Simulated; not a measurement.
Reactions of AlClH₄N₂ (`[NH2][Al]([NH2])[Cl]`).

Computed with an electronic-structure code on PBE0-D4/def2-TZVP structures; ΔE is electronic, products minus reactants. CCSD(T)/CBS is the MP2 limit (def2-TZVPP, def2-QZVPP) plus CCSD(T) − MP2 in def2-TZVPP, frozen cores. This one scheme is used for every species, atoms too. Functionals use def2-TZVPP. No spin–orbit coupling; open shells (•) take unrestricted orbitals. Spin–orbit coupling would lower the free atoms: a little for Al, Cl. For Br outer-core shells are correlated without core-valence functions, so the limit isn't a true one: a few kJ/mol of doubt a bond, and 10 to 20 or more in all where bonds break to atoms. Scalar relativity is left out up to krypton. One conformer a species, not always the lowest.

```json
{"reaction": "`[NH2][Al]([NH2])[Cl]` + H₂ → `[NH2][AlH][NH2]` + HCl", "MP2/CBS(def2) (kJ/mol)": "158", "r2SCAN-D4 (kJ/mol)": "153"}
{"reaction": "`[NH2][Al]([NH2])[Cl]` + NH₃ → `[NH2][Al]([NH2])[NH2]` + HCl", "MP2/CBS(def2) (kJ/mol)": "92", "r2SCAN-D4 (kJ/mol)": "94"}
{"reaction": "`[NH2][Al]([NH2])[Cl]` → Al• + Cl• + 4 H• + 2 N•", "MP2/CBS(def2) (kJ/mol)": "2823", "r2SCAN-D4 (kJ/mol)": "2750"}
{"reaction": "`[NH2][Al]([NH2])[Cl]` + `CC(F)C(=N)O` → `N=[C](O)[Al]([NH2])[NH2]` + `CC(F)Cl`", "MP2/CBS(def2) (kJ/mol)": "206", "r2SCAN-D4 (kJ/mol)": "200"}
{"reaction": "`[NH2][Al]([NH2])[Cl]` + H–F → `[NH2][Al]([NH2])[F]` + HCl", "MP2/CBS(def2) (kJ/mol)": "-14", "r2SCAN-D4 (kJ/mol)": "-19"}
{"reaction": "`[NH2][Al]([NH2])[Cl]` + H–F → `[NH2][Al]([F])[Cl]` + NH₃", "MP2/CBS(def2) (kJ/mol)": "-92", "r2SCAN-D4 (kJ/mol)": "-98"}
{"reaction": "`[NH2][Al]([NH2])[Cl]` + HCl → `[NH2][Al]([Cl])[Cl]` + NH₃", "MP2/CBS(def2) (kJ/mol)": "-77", "r2SCAN-D4 (kJ/mol)": "-77"}
{"reaction": "`[NH2][Al]([NH2])[Cl]` + HBr → `[NH2][Al]([Cl])[Br]` + NH₃", "MP2/CBS(def2) (kJ/mol)": "-79", "r2SCAN-D4 (kJ/mol)": "-76"}
{"reaction": "`[NH2][Al]([NH2])[Cl]` + H₂O → `[NH2][Al]([NH2])[OH]` + HCl", "MP2/CBS(def2) (kJ/mol)": "41", "r2SCAN-D4 (kJ/mol)": "39"}
{"reaction": "`[NH2][Al]([NH2])[Cl]` + H₂S → `[NH2][Al]([NH2])[SH]` + HCl", "MP2/CBS(def2) (kJ/mol)": "58", "r2SCAN-D4 (kJ/mol)": "58"}
```

Question: Give the CCSD(T)/CBS values in the same order. (An estimate is asked.)

Answer: the program gave: 148, 90, 2769, 201, -17, -93, -75, -76, 39, 57 kJ/mol.

Largest T1 diagnostic: 0.018, for Al•.

Wall times of runs on species here (2 to 12 atoms): PBE0-D4/def2-TZVPP single point (19 runs), 0.05 to 4.1 s each on 2 to 4 threads; CCSD(T)/def2-QZVPP single point (10 runs), 0.15 s to 8.8 min each on 2 to 4 threads, plus one NVIDIA H100 GPU for 2 of the runs; MP2/def2-QZVPP single point (9 runs), 8.5 to 32 s each on 2 to 4 threads; PBE0-D4/def2-TZVP vibrational analysis (18 runs), 0.15 s to 3.6 min each on 2 to 4 threads. They ran on various AMD EPYC, Arm Neoverse and Intel Xeon processors (where recorded). Some hosts and some GPUs were shared, so the times are rough. The program was a development build.
